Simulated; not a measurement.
All-electron atom: No40+ in [Kr] 4d10 4f14 5s2 (the NIST ground configuration). Calculated with a radial shooting solver on a logarithmic mesh with Libxc functionals: non-relativistic Kohn-Sham, TPSS, spin-polarised, spherical densities, point nucleus; meta-GGA in the generalised Kohn-Sham scheme; relativity is left out, which matters for an element this heavy.

Normalised radial functions P(r) = r R(r), r in bohr:

| r | 4p | 4d | 5s |
|---|---|---|---|
| 0.001395 | 0.0100 | 0.0001 | 0.1315 |
| 0.001802 | 0.0164 | 0.0002 | 0.1626 |
| 0.002327 | 0.0266 | 0.0005 | 0.1983 |
| 0.00303 | 0.0435 | 0.0010 | 0.2388 |
| 0.003914 | 0.0693 | 0.0020 | 0.2787 |
| 0.005097 | 0.1106 | 0.0043 | 0.3149 |
| 0.006584 | 0.1706 | 0.0089 | 0.3366 |
| 0.008573 | 0.2603 | 0.0184 | 0.3318 |
| 0.01107 | 0.3797 | 0.0364 | 0.2848 |
| 0.01431 | 0.5306 | 0.0704 | 0.1803 |
| 0.01863 | 0.7042 | 0.1345 | 0.0048 |
| 0.02406 | 0.8505 | 0.2418 | -0.2157 |
| 0.03133 | 0.9014 | 0.4184 | -0.4372 |
| 0.04047 | 0.7521 | 0.6631 | -0.5442 |
| 0.05228 | 0.3252 | 0.9559 | -0.4278 |
| 0.06808 | -0.3730 | 1.2142 | -0.0250 |
| 0.08794 | -1.0490 | 1.2476 | 0.4921 |
| 0.1145 | -1.2692 | 0.8456 | 0.7625 |
| 0.1479 | -0.6462 | -0.0342 | 0.4017 |
| 0.1911 | 0.6436 | -1.1432 | -0.4599 |
| 0.2488 | 1.8467 | -1.9590 | -1.0574 |
| 0.3214 | 2.0945 | -1.9897 | -0.5614 |
| 0.4185 | 1.4288 | -1.3461 | 0.7829 |
| 0.5406 | 0.6111 | -0.6077 | 1.6463 |
| 0.7039 | 0.1439 | -0.1597 | 1.3393 |
| 0.9093 | 0.0179 | -0.0233 | 0.5579 |
| 1.175 | 0.0009 | -0.0015 | 0.1130 |
| 1.529 | 0.0000 | 0.0000 | 0.0088 |

4p: eigenvalue -2664.9 eV, 2 radial nodes at r = 0.0596, 0.170 bohr, <r> = 0.312 bohr, 90 % of the charge inside 0.446 bohr. 4d: eigenvalue -2378.2 eV, 1 radial node at r = 0.147 bohr, <r> = 0.303 bohr, 90 % of the charge inside 0.443 bohr. 5s: eigenvalue -1482.2 eV, 4 radial nodes at r = 0.0187, 0.0689, 0.168, 0.361 bohr, <r> = 0.569 bohr, 90 % of the charge inside 0.787 bohr.

The calculation behind this needed 0.22 s (wall time) on one thread (processor not recorded).
